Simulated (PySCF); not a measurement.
Bond curve of AlAt

Set-up: Al def2-SVP, At def2-SVP with ECP60; scalar-relativistic core potentials (PySCF 2.14). Energies in eV from Al + At in their ground configurations at the same level. All curves are PBE0. state 1: ¹Σ⁺ (singlet), closed shell; state 2: ³Π (triplet), unpaired electrons σ ↑, π ↑, a second solution, started from another occupation.

```tsv
R (Å)	state 1	state 2
2.281	-2.856	-0.543
2.387	-3.299	-0.935
2.493	-3.537	-1.124
2.572	-3.619	-1.173
2.652	-3.640	-1.165
2.732	-3.614	-1.117
2.838	-3.526	-1.013
2.970	-3.359	-0.851
3.129	-3.111	-0.650
3.341	-2.749	-0.420
```

Question: Put a parabola through the three lowest points of the state 1 curve and estimate Re, k and ωe (reduced mass 23.91 u; 1 eV/Å² = 0.16022 mdyn/Å; ωe = 1302.8·√(k/μ) cm⁻¹).

Answer: Through R = 2.572, 2.652, 2.732 Å the second-order coefficient is 3.67 eV/Å², so Re ≈ 2.648 Å, k ≈ 1.18 mdyn/Å and ωe ≈ 289 cm⁻¹. A polynomial fit of higher order to the unrounded PBE0 energies gives Re = 2.644 Å, k = 1.21 mdyn/Å, ωe = 293 cm⁻¹; anharmonicity and rounding make the difference.

The higher-order fit for each curve: state 1: Re = 2.644 Å, ωe = 293 cm⁻¹, De = 3.64 eV; state 2: Re = 2.599 Å, ωe = 301 cm⁻¹, minimum 1.18 eV below the ground-state fragments.

These are scalar-relativistic numbers at best; spin–orbit coupling would shift them, the dissociation energy most. Counting both spins, an empty level lies below a filled one in some of these solutions, because spin and occupation are held.
